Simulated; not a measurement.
The same redistribution along the group B, Al, Ga, In.

Calculated with an electronic-structure code (gas phase, PBE0-D4/def2-TZVP geometries, no zero-point term in ΔE). CBS: MP2 limit from def2 TZ/QZ plus the TZ coupled-cluster correction, frozen cores. DFT in def2-TZVPP. Elements past krypton have def2 core potentials. For Br, Ga, In, Sn outer-core shells are correlated without core-valence functions, which leaves a few kJ/mol of doubt a bond. Scalar relativity is left out up to krypton. One conformer a species, not always the lowest.

| reaction | RPA@PBE/def2-TZVPP (kJ/mol) | CCSD/CBS(def2) (kJ/mol) | B2PLYP (kJ/mol) | LDA (SPW92) (kJ/mol) | CCSD(T)/CBS(def2) (kJ/mol) |
| --- | --- | --- | --- | --- | --- |
| `ClB(Br)Br` + `C[SiH2][SnH3]` → `BrBBr` + `ClC[SiH2][SnH3]` | 139 | 144 | 149 | 156 | 145 |
| `[Cl][Al]([Br])[Br]` + `C[SiH2][SnH3]` → `[Br][AlH][Br]` + `ClC[SiH2][SnH3]` | 217 | 231 | 230 | 218 | 229 |
| `[Cl][Ga]([Br])[Br]` + `C[SiH2][SnH3]` → `[Br][GaH][Br]` + `ClC[SiH2][SnH3]` | 174 | 181 | 184 | 169 | 180 |
| `[Cl][In]([Br])[Br]` + `C[SiH2][SnH3]` → `[Br][InH][Br]` + `ClC[SiH2][SnH3]` | 167 | 179 | 180 | 159 | 178 |

Largest T1 diagnostic: 0.012, for `C[SiH2][SnH3]`.

Wall times of runs on species here: PBE0-D4/def2-TZVP vibrational analysis (10 runs), 16 s to 5 min each. They ran on 2 to 4 threads of various AMD EPYC and Arm Neoverse processors (where recorded), plus one NVIDIA H100 GPU for one of the runs. Some shared hosts and GPUs; development build.
